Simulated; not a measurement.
All-electron atom: Fm3+ in [Rn] 5f11 (the NIST ground configuration).

All-electron calculation, Dirac Kohn-Sham, B86b exchange with PBE correlation, spin-unpolarised, spherical densities, point nucleus; open shells fill j = l - 1/2 first. Program: a radial shooting solver on a logarithmic mesh with Libxc functionals.

Energy parts (hartree):
| part | energy |
|---|---|
| total | -34923.6576 |
| kinetic | 45301.1961 |
| electron-nucleus | -92416.6500 |
| Hartree | 12754.5610 |
| exchange-correlation | -562.7646 |

Orbitals (lengths in bohr, moments of r in powers of bohr):
| orbital | occ. | eigenvalue (hartree) | <r> | <1/r> | small-component weight |
|---|---|---|---|---|---|
| 1s1/2 | 2 | -5240.735 | 0.01196 | 145.0 | 1.56e-01 |
| 2s1/2 | 2 | -1011.984 | 0.04936 | 37.36 | 3.74e-02 |
| 2p1/2 | 2 | -977.7270 | 0.03948 | 37.16 | 3.75e-02 |
| 2p3/2 | 4 | -762.4785 | 0.05089 | 25.12 | 3.05e-02 |
| 3s1/2 | 2 | -262.7937 | 0.1292 | 13.41 | 1.30e-02 |
| 3p1/2 | 2 | -247.3518 | 0.1208 | 13.27 | 1.29e-02 |
| 3p3/2 | 4 | -196.6671 | 0.1412 | 10.07 | 1.08e-02 |
| 3d3/2 | 4 | -173.3117 | 0.1211 | 9.977 | 1.07e-02 |
| 3d5/2 | 6 | -163.5956 | 0.1270 | 9.396 | 1.03e-02 |
| 4s1/2 | 2 | -70.85817 | 0.2787 | 5.744 | 4.86e-03 |
| 4p1/2 | 2 | -63.75823 | 0.2759 | 5.619 | 4.75e-03 |
| 4p3/2 | 4 | -49.99921 | 0.3147 | 4.524 | 3.95e-03 |
| 4d3/2 | 4 | -39.05717 | 0.3084 | 4.351 | 3.74e-03 |
| 4d5/2 | 6 | -36.62010 | 0.3195 | 4.147 | 3.55e-03 |
| 4f5/2 | 6 | -22.20341 | 0.3022 | 3.908 | 3.21e-03 |
| 4f7/2 | 8 | -21.52657 | 0.3075 | 3.831 | 3.13e-03 |
| 5s1/2 | 2 | -17.10616 | 0.5667 | 2.604 | 1.69e-03 |
| 5p1/2 | 2 | -14.19049 | 0.5841 | 2.486 | 1.58e-03 |
| 5p3/2 | 4 | -10.62850 | 0.6655 | 2.067 | 1.28e-03 |
| 5d3/2 | 4 | -6.42612 | 0.7271 | 1.849 | 1.06e-03 |
| 5d5/2 | 6 | -5.89955 | 0.7548 | 1.767 | 9.94e-04 |
| 6s1/2 | 2 | -3.26802 | 1.240 | 1.090 | 4.16e-04 |
| 6p1/2 | 2 | -2.39051 | 1.373 | 0.9708 | 3.36e-04 |
| 6p3/2 | 4 | -1.81442 | 1.621 | 0.7949 | 2.38e-04 |
| 5f5/2 | 6 | -1.30600 | 1.050 | 1.265 | 5.46e-04 |
| 5f7/2 | 5 | -1.22963 | 1.082 | 1.228 | 5.19e-04 |
| 7s1/2 | 0 | -0.90038 | 2.928 | 0.4340 | 7.83e-05 |
| 6d3/2 | 0 | -0.88735 | 2.255 | 0.5585 | 1.16e-04 |
| 6d5/2 | 0 | -0.84561 | 2.357 | 0.5318 | 1.05e-04 |

The highest occupied level is 5f7/2 at -33.460 eV. Summed over all electrons, <r^2> = 48.13 bohr^2, which gives a Langevin (diamagnetic) susceptibility term of -38.1 x 10^-6 cm^3/mol. For comparison, the ionisation energy in NIST's Atomic Spectra Database is 39.3 eV (semi-empirical). In exact Kohn-Sham theory the highest level is minus the ionisation energy, but local and semilocal functionals leave it too shallow, through self-interaction and a potential that decays too fast; potentials with the right tail come closer.

Beside tabulated values, note that spin-unpolarised runs miss the spin-polarisation part of the exchange energy of open shells.

Timing: the run behind this took 0.28 s (wall time) on one thread (processor not recorded).
